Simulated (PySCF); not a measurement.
## Telling isomers of C$_{4}$H$_{13}$FSi$_{4}$ apart by NMR

Theoretical values (PySCF): coordinates at the GFN2-xTB level, shielding tensors at PBE0/pcSseg-1 (GIAO). One computed conformer, non-relativistic Hamiltonian, rapidly exchanging positions averaged, in vacuum.

References, each an isolated molecule treated in the same way: 1H, 13C vs TMS. Splittings of carbon signals by F and P are missing where no couplings were computed. Where no couplings were computed, multiplicities follow the n + 1 count of equivalent neighbours, and m marks all less simple cases (inequivalent or close neighbours, rings, F or P nearby). Shifts are as computed. Against solution values, carbons near 30 ppm lie about +3 ppm off and those near 130 ppm about +5 ppm. Of 1309 compounds with measured shifts, 239 miss one by over three times the rms of a fit or turn the order of signals round; such compounds aren't used in these exercises.

(1) Tabulate the signals of `F[Si@@H]1CC[C@H]1C1[SiH2][SiH2][SiH2]1`, `C=C/C=C\[Si]([SiH3])([SiH3])[SiH2]F` and their relative energies.

(2) What is the quickest way to tell F[Si@@H]1CC[C@H]1C1[SiH2][SiH2][SiH2]1 from C=C/C=C\[Si]([SiH3])([SiH3])[SiH2]F?

Results:

(1) 
| SMILES | carbon types | δC | δH | E rel. (kcal/mol) |
| --- | --- | --- | --- | --- |
| F[Si@@H]1CC[C@H]1C1[SiH2][SiH2][SiH2]1 | 2×CH 2×CH2 | 47.4, 28.8, 20.1, 19.7 | 5.84 (m, 1H), 4.69 (m, 1H), 4.67 (m, 1H), 4.43 (m, 1H), 4.39 (m, 1H), 4.23 (m, 1H), 4.19 (m, 1H), 2.78 (m, 1H), 2.45 (m, 1H), 1.86 (m, 1H), 1.74 (m, 1H), 1.60 (m, 1H), 1.37 (m, 1H) | 0.0 |
| C=C/C=C\[Si]([SiH3])([SiH3])[SiH2]F | 3×CH 1×CH2 | 157.8, 145.2, 129.5, 127.3 | 7.12 (m, 1H), 6.71 (m, 1H), 5.92 (m, 2H), 5.76 (m, 1H), 5.75 (m, 1H), 5.65 (m, 1H), 3.79 (s, 6H) | 15.4 |

Energies are electronic energies at PBE0/pcSseg-1 on these geometries, without zero-point or thermal terms, each for the one conformer computed, which needn't be the lowest.

(2) Both give the same number of carbon signals, but DEPT or the intensities differ. The first has an sp3 CH bonded to Si at 47.4 ppm, the second an alkene CH at 157.8 ppm. In the proton spectra the most deshielded non-exchanging signals are 5.84 (m, 1H) and 7.12 (m, 1H).

Of two timed runs behind this (PBE0/pcSseg-1 NMR shielding; inputs of 22 atoms), the shorter took 1.9 min of wall time and the longer 2.3 min, on one thread of Arm Neoverse N1 or Arm Neoverse V2. The hosts were shared with other jobs.
